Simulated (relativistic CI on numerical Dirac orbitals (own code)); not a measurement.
**Line list: Electric-dipole lines, Ac LXXII**

Calculated at this level of theory: Dirac-Coulomb-Breit CI, orbitals from a KLI potential per configuration, QED by a radiative potential, unscaled Slater integrals (own radial code, finite nucleus).

Configurations in the expansion (outside the closed core [Ne]): 3s2 3p6, 3s2 3p5 3d, 3s 3p6 3d, 3s2 3p5 4s, 3s2 3p5 4p, 3s2 3p5 4d, 3s2 3p5 4f, 3s 3p6 4s, 3p6 3d2, 3p5 3d3, 3p5 3d2 4s, 3p5 3d2 4p, 3p5 3d2 4d, 3p5 3d2 4f, 3p6 3d 4s, 3p5 3d 4s2, 3p5 3d 4s 4p, 3p5 3d 4s 4d, 3p5 3d 4s 4f. Double excitations out of closed p, d and f shells are left out; levels of such configurations are missing from the list, as are those of other unlisted configurations, and high levels can miss mixing partners.

```tsv
λ vac (nm)	Lower	Upper	A (s⁻¹)	gf	Branching (%)
0.24230	3s2 3p6 1S_0 [1]	3s2 3p5 4d 3D°_1 [170]	2.10e+14	5.54e-01	98.7
0.28657	3s2 3p6 1S_0 [1]	3s2 3p5 4d 1P°_1 [121]	4.63e+14	1.71e+00	99.9
0.29991	3s2 3p5 3d 3F°_2 [10]	3s2 3p5 4f 3G_3 [173]	4.44e+14	4.20e+00	93.6
0.30002	3s2 3p5 3d 3P°_0 [2]	3s2 3p5 4f 3D_1 [129]	2.27e+14	9.18e-01	46.6
0.30029	3s2 3p5 3d 3F°_3 [4]	3s2 3p5 4f 3F_3 [132]	8.98e+13	8.50e-01	18.9
0.30045	3s2 3p5 3d 3P°_1 [3]	3s2 3p5 4f 3D_2 [131]	2.69e+14	1.82e+00	56.1
0.30071	3s2 3p5 3d 3D°_2 [5]	3s2 3p5 4f 3F_3 [132]	3.52e+14	3.34e+00	74.3
0.30077	3s2 3p5 3d 3F°_3 [4]	3s2 3p5 4f 3G_4 [130]	4.41e+14	5.38e+00	93.4
0.30109	3s2 3p5 3d 3D°_2 [5]	3s2 3p5 4f 3D_2 [131]	1.51e+14	1.02e+00	31.4
0.30116	3s2 3p5 3d 3P°_1 [3]	3s2 3p5 4f 3D_1 [129]	2.19e+14	8.92e-01	44.9
0.30265	3s2 3p5 3d 3D°_1 [11]	3s2 3p5 4f 3F_2 [174]	3.90e+14	2.68e+00	82.9
0.31119	3s2 3p5 3d 3F°_4 [6]	3s2 3p5 4f 3F_4 [137]	4.78e+13	6.24e-01	10.6
0.31179	3s2 3p5 3d 3P°_2 [12]	3s2 3p5 4f 3D_3 [175]	4.37e+14	4.45e+00	95.1
0.31212	3s2 3p5 3d 3F°_3 [13]	3s2 3p5 4f 3G_4 [176]	4.53e+14	5.96e+00	100.0
0.31221	3s2 3p5 3d 3F°_4 [6]	3s2 3p5 4f 3G_5 [133]	4.54e+14	7.30e+00	100.0
0.31225	3s2 3p5 3d 1D°_2 [7]	3s2 3p5 4f 1F_3 [134]	3.78e+14	3.86e+00	82.4
0.31287	3s2 3p5 3d 3D°_3 [8]	3s2 3p5 4f 3F_4 [137]	4.05e+14	5.34e+00	89.4
0.31336	3s2 3p5 3d 3D°_3 [8]	3s2 3p5 4f 1F_3 [134]	7.79e+13	8.03e-01	17.0
0.31543	3s2 3p5 3d 1P°_1 [9]	3s2 3p5 4f 1D_2 [139]	3.62e+14	2.70e+00	81.1
0.33814	3s2 3p6 1S_0 [1]	3s2 3p5 4s 1P°_1 [73]	7.73e+13	3.97e-01	99.7
0.34068	3p6 3d2 3F_2 [18]	3p5 3d2 4s 3G°_3 [188]	7.74e+13	9.43e-01	n/a
1.0037	3p6 3d2 3F_2 [18]	3p5 3d3 3D°_1 [108]	2.03e+13	9.21e-01	n/a
1.0144	3p6 3d2 1G_4 [22]	3p5 3d3 1F°_3 [128]	1.54e+13	1.66e+00	n/a
1.0177	3s2 3p6 1S_0 [1]	3s2 3p5 3d 3D°_1 [11]	1.61e+13	7.50e-01	100.0
1.0193	3p6 3d2 3F_3 [20]	3p5 3d3 3D°_2 [123]	1.54e+13	1.20e+00	n/a
1.0227	3p6 3d2 1G_4 [22]	3p5 3d3 1G°_4 [125]	1.83e+13	2.58e+00	n/a
1.0243	3p6 3d2 3P_2 [21]	3p5 3d3 3F°_3 [124]	9.01e+12	9.92e-01	n/a
1.0282	3p6 3d2 3F_4 [28]	3p5 3d3 3G°_5 [151]	1.34e+13	2.34e+00	n/a
1.0282	3p6 3d2 3F_4 [28]	3p5 3d3 3F°_4 [150]	1.37e+13	1.95e+00	n/a
1.0437	3p6 3d2 3F_2 [18]	3p5 3d3 3F°_2 [107]	1.12e+13	9.15e-01	n/a
1.0626	3s2 3p5 3d 1D°_2 [7]	3s 3p6 3d 1D_2 [17]	9.25e+12	7.83e-01	39.9
1.0721	3s2 3p5 3d 3F°_3 [4]	3s 3p6 3d 3D_2 [15]	1.66e+13	1.43e+00	70.0
1.0725	3s2 3p5 3d 3F°_4 [6]	3s 3p6 3d 3D_3 [16]	1.53e+13	1.85e+00	65.0
1.0755	3s2 3p5 3d 3D°_3 [8]	3s 3p6 3d 1D_2 [17]	7.34e+12	6.36e-01	31.6
1.0776	3s2 3p5 3d 3D°_2 [5]	3s 3p6 3d 3D_2 [15]	5.71e+12	4.97e-01	24.1
1.0780	3s2 3p5 3d 3P°_1 [3]	3s 3p6 3d 3D_1 [14]	9.45e+12	4.94e-01	40.5
1.0863	3s2 3p5 3d 3D°_2 [5]	3s 3p6 3d 3D_1 [14]	9.63e+12	5.11e-01	41.3
1.0927	3s2 3p5 3d 3D°_3 [8]	3s 3p6 3d 3D_3 [16]	6.16e+12	7.72e-01	26.2
1.1118	3s2 3p5 3d 1P°_1 [9]	3s 3p6 3d 1D_2 [17]	6.19e+12	5.74e-01	26.7
2.2247	3p6 3d2 1G_4 [22]	3p5 3d3 1F°_3 [87]	2.25e+12	1.17e+00	n/a
2.2262	3p6 3d2 3F_4 [28]	3p5 3d3 3D°_3 [100]	2.36e+12	1.23e+00	n/a
2.2318	3s2 3p6 1S_0 [1]	3s2 3p5 3d 1P°_1 [9]	2.33e+12	5.21e-01	100.0
2.2670	3p6 3d2 1G_4 [22]	3p5 3d3 1G°_4 [84]	2.29e+12	1.59e+00	n/a
2.2691	3p6 3d2 3F_2 [18]	3p5 3d3 3G°_3 [49]	1.60e+12	8.64e-01	n/a
2.2967	3p6 3d2 3F_4 [28]	3p5 3d3 3F°_4 [98]	2.03e+12	1.45e+00	n/a
```

Terms are leading LS components. Brackets give the number of a level in order of energy, since labels repeat. The list gives strong lines, with weight on those to low levels, without lines whose two gauges differ by over a factor of 2.5, among the lowest 200 of 1944 levels, so that lines to higher ones, which can be the strongest, are missing. Levels whose partners in the same complex of configurations lie outside the list can be far off, and so can their lines. Rates are taken at the computed energies, electric ones in the length gauge.

At this charge energies of transitions that change n are usually good to better than 1 %, and those within a shell (Δn = 0) to a few per cent.

(1) From the table, what is the radiative lifetime of 3s 3p6 3d 1D_2?

Results:

(1) The listed rates from this level add up to about 2.28e+13 s⁻¹, 98 % of its decay; with all channels τ = 4.31e-14 s.

LS names give the leading component of a level, which can be under half, so a name can repeat, a term be missing and a line seem to break the LS rules.

The calculation behind this needed 1.7 s of wall time on one thread of Arm Neoverse V1. The host was shared, so the time is rough.
